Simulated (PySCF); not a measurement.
# Worked example: oscillator strength and radiative lifetime

In(Cl)2(OH)(OH2) (Cl₂H₃InO₂), SMILES O.[OH][In]([Cl])[Cl] (of its parts, which are bonded in the computed structure), neutral, multiplicity 1.

Geometry: PBE0-D3(BJ)/def2-SVP. The def2 effective core potentials stand for the cores of In; spin–orbit coupling is left out. One conformer was computed; it need not be the lowest.

TDA-CAM-B3LYP/def2-SVPD (PySCF 2.14.0) puts the first singlet state with f over 0.02 at 5.80 eV (vertical), with the transition dipole (0.371, 0.423, 0.246) in atomic units.

### Question
Find the oscillator strength, the wavelength and the radiative lifetime that this transition would have in vacuum if emission retraced absorption.

### Answer

|μ|² = 0.3771 au, so |μ| = 1.56 D. ΔE = 5.80/27.211 = 0.2131 hartree. f = (2/3) ΔE |μ|² = 0.054 (the program prints 0.054).
λ = 1239.84/5.80 = 214 nm; ν = 46780 cm⁻¹.
Einstein's coefficient A = 0.6670 ν² f s⁻¹ (ν in cm⁻¹) = 7.8e7 s⁻¹, so τ = 1/A = 13 ns. This state is S3; the lower singlets have f = 0.006, 0.000. The figure is the radiative limit of this one transition; relaxation, internal conversion, crossing to triplets and a medium change what is measured.
